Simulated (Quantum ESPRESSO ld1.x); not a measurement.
Values are calculated unless marked as measured or tabulated.
At3+, 82 electrons, occupied as [Xe] 4f14 5d9.5 6s2 6p2 5f0.5 (fractional occupations, a model configuration). Level of theory: Dirac Kohn-Sham, relativistic LDA (MacDonald-Vosko exchange, VWN5 correlation), spin-unpolarised, spherical densities, point nucleus; open shells are shared between the two j in proportion to 2j + 1 (ld1.x of Quantum ESPRESSO 7.5).

Radial electron density D(r) = 4 pi r^2 rho(r):

| r (bohr) | D(r) (e/bohr) |
|---|---|
| 0.001725 | 31.48 |
| 0.002008 | 38.08 |
| 0.002338 | 45.69 |
| 0.002743 | 54.81 |
| 0.003193 | 64.44 |
| 0.003718 | 74.83 |
| 0.004328 | 85.67 |
| 0.005038 | 96.48 |
| 0.005866 | 106.6 |
| 0.006883 | 115.8 |
| 0.008013 | 122.2 |
| 0.009329 | 125.7 |
| 0.01086 | 126.0 |
| 0.01264 | 123.3 |
| 0.01472 | 118.7 |
| 0.01713 | 114.0 |
| 0.02011 | 111.5 |
| 0.02341 | 113.9 |
| 0.02725 | 122.0 |
| 0.03173 | 134.9 |
| 0.03693 | 148.9 |
| 0.043 | 158.9 |
| 0.05046 | 159.9 |
| 0.05874 | 151.2 |
| 0.06838 | 138.0 |
| 0.07961 | 129.0 |
| 0.09268 | 131.0 |
| 0.1079 | 142.4 |
| 0.1266 | 152.6 |
| 0.1474 | 147.5 |
| 0.1716 | 126.1 |
| 0.1998 | 101.2 |
| 0.2326 | 89.42 |
| 0.2707 | 94.76 |
| 0.3177 | 104.5 |
| 0.3699 | 100.8 |
| 0.4306 | 81.47 |
| 0.5012 | 57.34 |
| 0.5835 | 40.08 |
| 0.6793 | 32.23 |
| 0.7908 | 28.80 |
| 0.9281 | 24.45 |
| 1.08 | 18.64 |
| 1.258 | 12.90 |
| 1.464 | 8.592 |
| 1.705 | 5.767 |
| 1.984 | 3.868 |
| 2.329 | 2.388 |
| 2.711 | 1.344 |
| 3.156 | 0.6535 |
| 3.674 | 0.2731 |
| 4.277 | 0.1004 |
| 4.98 | 0.03374 |
| 5.844 | 0.009740 |
| 6.803 | 0.002557 |
| 7.92 | 0.0005210 |

D(r) has 4 maxima, at r = 0.0102, 0.0473, 0.131, 0.333 bohr, and minima at 0.0203, 0.0835, 0.236 bohr, inside which lie 2.04, 10.97, 30.07 electrons.

Cost: the run behind this took 0.87 s (wall time) on one thread of Intel Xeon at 2.6 GHz. The host was shared with other jobs.
